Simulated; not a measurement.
Ir5+, 72 electrons, occupied as [Kr] 4d10 4f14 5s2 5p5 5d5 (not the ground configuration). Method: scalar-relativistic Kohn-Sham, r2SCAN, spin-polarised, spherical densities, finite nucleus; open shells are filled with parallel spins first (spin-orbit coupling, left out, can overturn this in heavy ions); meta-GGA in the generalised Kohn-Sham scheme; Fermi nuclear charge, rms radius 5.4032 fm; computed with a radial shooting solver on a logarithmic mesh with Libxc functionals.

Radial electron density D(r) = 4 pi r^2 rho(r):

r (bohr)  D(r) (e/bohr)  spin D(r)
0.001745          20.64  -0.000401
0.002309          30.05  -0.000545
0.003055          42.52  -0.000673
0.004074          58.44  -0.000672
0.00539           75.73  -0.000268
0.007132          92.10    0.00112
0.009437          103.4    0.00463
0.01249           106.0     0.0121
0.01665           99.96     0.0268
0.02204           94.14     0.0497
0.02916           101.4     0.0805
0.03858           124.4      0.116
0.05104           142.9      0.163
0.06753           133.2      0.266
0.09007           111.9      0.470
0.1192            120.4      0.596
0.1577            131.5      0.297
0.2086            97.40    -0.0632
0.2761            70.14      0.581
0.3653            82.96       1.30
0.4872            70.87      0.304
0.6446            37.32      0.289
0.8529            21.22       3.37
1.128             14.55       5.76
1.493             7.179       4.42
1.976             2.128       1.71
2.635            0.3166      0.295
3.486           0.02070     0.0203
4.613         0.0004055   0.000404

D(r) has 4 maxima, at r = 0.0117, 0.0540, 0.149, 0.393 bohr, and minima at 0.0226, 0.0968, 0.276 bohr, inside which lie 1.89, 11.07, 29.88 electrons.

Cost: the calculation behind this needed 0.31 s of wall time on one thread (processor not recorded).
